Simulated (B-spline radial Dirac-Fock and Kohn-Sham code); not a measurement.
**Cf⁴⁺: photoemission with 7050 eV photons**

System: Cf⁴⁺ in the configuration [Rn] 5f8.

The computed values come from an atomic code on a B-spline grid: Dirac-Hartree-Slater photoionisation with all multipoles and Dirac-Fock thresholds. The asymmetry parameter β is from the dipole term alone. Kinetic energies are from the vacuum level. Open shells are spread statistically over j, without multiplet splitting.

```
subshell  electrons  binding (eV)  kinetic (eV)  σ (kb)     β
      3s          2        6824.8         225.2    8.91  1.60
   3p1/2          2        6410.7         639.3    13.3  1.05
   3p3/2          4        5182.5        1867.5    34.8  1.33
   3d3/2          4        4542.3        2507.7    42.8  1.11
   3d5/2          6        4305.6        2744.4    55.9  1.20
      4s          2        1877.2        5172.8    3.31  1.71
   4p1/2          2        1686.2        5363.8    4.39  1.68
   4p3/2          4        1353.0        5697.0    9.51  1.68
   4d3/2          4        1052.1        5997.9    8.52  1.42
   4d5/2          6         992.3        6057.7    11.1  1.34
   4f5/2          6         594.3        6455.7    2.80  0.99
   4f7/2          8         578.4        6471.6    3.39  0.95
      5s          2         477.3        6572.7   0.973  1.73
   5p1/2          2         397.8        6652.2    1.19  1.72
   5p3/2          4         314.3        6735.7    2.42  1.73
   5d3/2          4         195.1        6854.9    1.78  1.45
   5d5/2          6         182.5        6867.5    2.29  1.35
   5f5/2       3.43         55.39        6994.6   0.212  0.99
   5f7/2       4.57         53.57        6996.4   0.252  0.94
      6s          2         109.8        6940.2   0.214  1.74
   6p1/2          2         82.91        6967.1   0.228  1.73
   6p3/2          4         67.32        6982.7   0.428  1.74
```

Branching ratios of the spin-orbit partners (statistical value in brackets): 3p 2.61 (2.00), 3d 1.31 (1.50), 4p 2.17 (2.00), 4d 1.30 (1.50), 4f 1.21 (1.33), 5p 2.04 (2.00), 5d 1.29 (1.50), 5f 1.19 (1.33), 6p 1.88 (2.00).
